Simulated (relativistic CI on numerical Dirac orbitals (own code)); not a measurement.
# Forbidden lines of Fl XLIV

These numbers are calculated, not measured: Dirac-Coulomb-Breit CI, orbitals from a KLI potential per configuration, model QED (radiative potential, 1s self-energy scaled to tabulated hydrogen-like ionisation energies up to Z = 110 and extrapolated), unscaled Slater integrals (own radial code, finite nucleus).

CI space (outside the closed core [Kr] 4d10 4f14): 5s2.5p6.5d3, 5s2.5p6.5d2.5f, 5s2.5p5.5d4, 5s2.5p6.5d2.5g, 5s2.5p6.5d2.6s, 5s.5p6.5d4, 5s2.5p6.5d.5f.6s, 5s2.5p6.5d2.6p, 5s.5p6.5d3.5f, 5s2.5p6.5d.5f.5g, 5s2.5p6.5d.5f2, 5s2.5p6.5f3, 5s2.5p6.5f2.5g, 5s2.5p6.5f2.6s, 5s2.5p6.5f2.6p, 5s2.5p6.5d.5g2, 5s2.5p6.5f.5g2, 5s2.5p6.5g3, 5s2.5p6.5g2.6s, 5s2.5p6.5g2.6p, 5s2.5p6.5d.6s2, 5s2.5p6.5f.6s2, 5s2.5p6.5g.6s2, 5s2.5p6.6s2.6p, 5s2.5p6.5d.5f.6p, 5s2.5p6.5f.5g.6p, 5s2.5p6.5f.6s.6p, 5s2.5p6.5f.6p2, 5p6.5d5, 5p5.5d6. Double excitations out of closed p, d and f shells are left out; levels of such configurations are missing from the list, as are those of other unlisted configurations, and high levels can miss mixing partners. These lack a partner that the ground configuration has and come out too high: 5s.5p6.5d3.5f.

```tsv
λ vac (Å)	Lower	Upper	Type	A (s⁻¹)	gf	Branching (%)
240.93	5s2.5p6.5d3 4P_3/2 [10]	5s2.5p6.5d3 2D_5/2 [19]	M1	5.31e+05	2.77e-05	28.8
247.00	5s2.5p6.5d3 4P_5/2 [12]	5s2.5p6.5d3 2D_5/2 [19]	M1	4.69e+05	2.57e-05	25.4
251.73	5s2.5p6.5d3 2G_7/2 [5]	5s2.5p6.5d3 2F_7/2 [15]	M1	1.74e+05	1.33e-05	42.3
251.95	5s2.5p6.5d3 2G_7/2 [5]	5s2.5p6.5d3 2F_5/2 [14]	M1	2.36e+05	1.35e-05	45.0
257.04	5s2.5p6.5d3 4F_5/2 [2]	5s2.5p6.5d3 4P_3/2 [10]	M1	3.99e+05	1.58e-05	25.6
257.77	5s2.5p6.5d3 4P_3/2 [10]	5s2.5p6.5d3 2P_3/2 [18]	M1	6.04e+05	2.41e-05	36.3
259.08	5s2.5p6.5d3 2D_5/2 [7]	5s2.5p6.5d3 2D_3/2 [16]	M1	4.89e+05	1.97e-05	71.2
259.56	5s2.5p6.5d3 4P_3/2 [3]	5s2.5p6.5d3 4P_5/2 [12]	M1	5.58e+05	3.38e-05	61.1
263.13	5s2.5p6.5d3 4F_7/2 [8]	5s2.5p6.5d3 2G_9/2 [17]	M1	8.94e+05	9.28e-05	55.5
264.93	5s2.5p6.5d3 2H_9/2 [6]	5s2.5p6.5d3 2H_11/2 [13]	M1	3.21e+05	4.06e-05	99.0
266.62	5s2.5p6.5d3 4P_3/2 [3]	5s2.5p6.5d3 4P_3/2 [10]	M1	9.42e+05	4.02e-05	60.6
271.63	5s2.5p6.5d3 4P_1/2 [4]	5s2.5p6.5d3 2P_1/2 [11]	M1	9.82e+05	2.17e-05	92.7
274.26	5s2.5p6.5d3 4F_5/2 [2]	5s2.5p6.5d3 4F_7/2 [8]	M1	1.15e+06	1.04e-04	80.6
275.17	5s2.5p6.5d3 4F_9/2 [9]	5s2.5p6.5d3 2G_9/2 [17]	M1	6.35e+05	7.21e-05	39.4
282.18	5s2.5p6.5d3 2D_3/2 [1]	5s2.5p6.5d3 4P_3/2 [3]	M1	6.54e+05	3.12e-05	99.7
286.10	5s2.5p6.5d3 2G_7/2 [5]	5s2.5p6.5d3 4F_9/2 [9]	M1	3.06e+05	3.76e-05	36.2
286.15	5s2.5p6.5d3 2H_9/2 [6]	5s2.5p6.5d3 4F_9/2 [9]	M1	5.36e+05	6.58e-05	63.3
293.78	5s2.5p6.5d3 2D_3/2 [1]	5s2.5p6.5d3 4F_5/2 [2]	M1	8.47e+05	6.58e-05	100.0
300.39	5s2.5p6.5d3 2G_7/2 [5]	5s2.5p6.5d3 4F_7/2 [8]	M1	2.72e+05	2.94e-05	19.0
301.11	5s2.5p6.5d3 2D_5/2 [7]	5s2.5p6.5d3 2F_5/2 [14]	M1	2.62e+05	2.13e-05	49.8
```

Terms are leading LS components. Brackets give the number of a level in order of energy, since labels repeat. The list gives strong lines, with weight on those to low levels, among the lowest 200 of 2680 levels, so that lines to higher ones, which can be the strongest, are missing. Levels whose partners in the same complex of configurations lie outside the list can be far off, and so can their lines. Rates are taken at the computed energies, electric ones in the length gauge.

At this charge energies of transitions that change n are usually good to better than 1 %, and those within a shell (Δn = 0) to a few per cent.

LS names give the leading component of a level, which can be under half, so a name can repeat, a term be missing and a line seem to break the LS rules.

The calculation behind this took 3.1 s (wall time) on one thread of Intel Xeon Platinum 8488C (Sapphire Rapids). The host was shared with other jobs, which can slow a run.
